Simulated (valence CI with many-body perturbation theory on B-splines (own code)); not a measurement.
Sensitivity of CI+MBPT for Sg CII

Calculated by relativistic CI+MBPT: three valence electrons over a frozen Dirac-Fock core [He], a basis of 6 s, 6 p, 5 d, 3 f, 1 g functions for each j, with the one-electron correlation potential Σ1 (screened to all orders), the two-electron term Σ2, the three-electron term Σ3, Breit, model QED; selected single and double excitations, second order for the rest, scaled by the run's own slope (own B-spline code, finite nucleus).

No measured spectrum was set against this ion. As an estimate, large intervals hold to a few tenths of a per cent, small ones and those within an open d or f shell to about a per cent.

The reference run has the lowest level (2s^2 2p1/2) J=1/2 and an ionisation energy of 45677.7 eV. Its largest variational space holds 3098 state functions.

Levels are named by their leading jj configuration (3d3/2^4 stands for four electrons in 3d with j = 3/2), which in mixed levels can hold well under half, so a name can repeat and another be missing. Letters in brackets count levels of one name in rising energy.

Changed runs:
A. scale of Σ2 1 → 0.5
B. Breit term on → off; QED terms on → off
C. three-electron term on → off
D. scale of Σ1 1 → 0 (bad on purpose)

Excitation energies of the reference run in × 10³ cm⁻¹, and shifts in cm⁻¹:

| Level | Reference | A | B | C | D |
| --- | --- | --- | --- | --- | --- |
| (2s 2p1/2^2) J=1/2 | 4096.7 | +2132 | -127663 | +445 | +6474 |
| (2s^2 2p3/2) J=3/2 | 68091 | +337 | +802963 | +792 | -6318 |
| (2s 2p1/2 2p3/2) J=3/2 [a] | 70875 | +937 | +773606 | +627 | +83 |
| (2s 2p1/2 2p3/2) J=5/2 | 71187 | +1295 | +1083555 | +862 | +98 |
| (2s 2p1/2 2p3/2) J=3/2 [b] | 72290 | +1955 | +897889 | +1415 | +89 |
| (2s 2p1/2 2p3/2) J=1/2 | 72326 | +2320 | +766637 | +1359 | +91 |
| (2p1/2^2 2p3/2) J=3/2 | 76421 | +4135 | +715600 | +1518 | +6438 |
| (2s 2p3/2^2) J=5/2 | 139177 | +977 | +1741055 | +1138 | -6373 |
| (2s 2p3/2^2) J=1/2 | 140692 | +1195 | +1451905 | +1506 | -6385 |
| (2s 2p3/2^2) J=3/2 | 140707 | +2070 | +1602097 | +1481 | -6378 |
| (2p1/2 2p3/2^2) J=3/2 | 143766 | +2858 | +1599261 | +1478 | +172 |
| (2p1/2 2p3/2^2) J=5/2 | 143881 | +2666 | +1854395 | +1477 | +177 |
| Ionisation energy (eV) | 45677.7 | +0.068 | +148.4 | +0.18 | -1.1 |

Cost: 4 timed runs behind this took 5 to 5.8 s of wall time each, on one thread of Arm Neoverse V1. The hosts were shared with other jobs.
